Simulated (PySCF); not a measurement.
Can point charges reproduce the dipole moment of `N#C[C@H]1C[Si@H](C1)O[SiH3]`?

Coordinates (GFN2-xTB, Å) and charges (e) from the PBE0/pcSseg-1 density (PySCF):

```csv
atom,x,y,z,Mulliken,IAO,Hirshfeld,ESP-fitted
N1,-2.198,1.094,2.423,-0.2537,-0.2635,-0.2402,-0.4319
C2,-2.068,0.715,1.350,+0.1378,+0.1406,+0.0831,+0.1672
C3,-1.846,0.239,0.017,-0.3105,-0.1411,-0.0047,+0.3953
C4,-0.838,1.128,-0.761,-0.4799,-0.5736,-0.1628,-0.5935
Si5,0.257,-0.391,-1.140,+1.0396,+1.1470,+0.4480,+0.8535
O6,1.765,-0.367,-0.571,-0.7249,-0.8704,-0.3004,-0.5147
Si7,2.925,-0.220,0.569,+0.7201,+0.8851,+0.4042,+0.5872
C8,-1.095,-1.120,-0.003,-0.4843,-0.5745,-0.1632,-0.5982
H9,-2.806,0.174,-0.501,+0.1697,+0.1737,+0.0633,+0.0287
H10,-0.382,1.881,-0.119,+0.1613,+0.1636,+0.0451,+0.1786
H11,-1.300,1.650,-1.596,+0.1506,+0.1563,+0.0421,+0.1197
H12,0.378,-0.868,-2.510,-0.0993,-0.1409,-0.0753,-0.1666
H13,4.092,0.214,-0.192,-0.1158,-0.1362,-0.0755,-0.1127
H14,2.489,0.767,1.553,-0.1072,-0.1427,-0.0745,-0.1003
H15,3.084,-1.546,1.160,-0.1154,-0.1422,-0.0766,-0.1144
H16,-0.754,-1.407,0.992,+0.1610,+0.1622,+0.0448,+0.1810
H17,-1.709,-1.932,-0.383,+0.1509,+0.1564,+0.0421,+0.1211
```

Form Σ q r in debye for every column and set it beside the full dipole.

The full density gives (1.35, -1.28, -3.16) D, 3.67 D in size; dipole vectors point from the negative to the positive end.

| scheme | μx | μy | μz | size (D) | share of the full size (%) | angle to the full dipole (°) |
| --- | --- | --- | --- | --- | --- | --- |
| Mulliken | 3.00 | -1.59 | -3.36 | 4.78 | 130 | 18 |
| IAO | 2.20 | -1.34 | -2.79 | 3.80 | 104 | 14 |
| Hirshfeld | 1.60 | -1.09 | -2.55 | 3.21 | 87 | 8 |
| ESP-fitted | 1.34 | -1.26 | -3.11 | 3.62 | 99 | 0 |

Which set comes closest?

Length of the difference vector: ESP-fitted 0.06 D, Hirshfeld 0.69 D, IAO 0.93 D, Mulliken 1.69 D. Closest: ESP-fitted. ESP charges are fitted to the potential around the molecule, whose slowest-falling term is the dipole's. The schemes that divide the density aren't constrained to reproduce the dipole.

What is left for the Hirshfeld atoms' own dipoles?

The shares of the density sum to the whole, so what Σ q r misses lies in dipoles about the nuclei. The atomic dipoles sum to (1.35, -1.28, -3.16) − (1.60, -1.09, -2.55) = (-0.25, -0.19, -0.61) D, 0.69 D in size.

With the origin at the mean of the coordinates, (0.000, 0.001, 0.017) Å, which are the largest single terms, by size, of the Mulliken dipole along the direction of the full one?

Si5 +6.14, O6 -4.47, N1 +3.98, Si7 +2.33, C2 -1.43 D; all 17 atoms together +4.56 D. The single terms depend on the origin, their sum doesn't.

Give the size of the full dipole in other units.

3.67 D = 1.444 au = 0.764 e·Å = 12.24 × 10⁻³⁰ C·m.

The structure is a single GFN2-xTB conformer in the gas phase; no vibrational or solvent corrections.

These values come from a run that also computed NMR shieldings. Time: 38 s wall (grids of density and orbitals included); peak memory 0.85 GiB. Hardware: one thread of an Arm Neoverse V2, shared host with 192 logical CPUs at a one-minute load of 44.

Shape of the structure used: `[N:1]#[C:2][C@H:3]1[CH2:4][Si@@H:5]([O:6][SiH3:7])[CH2:8]1`: C4–Si5–O6–Si7 53°.
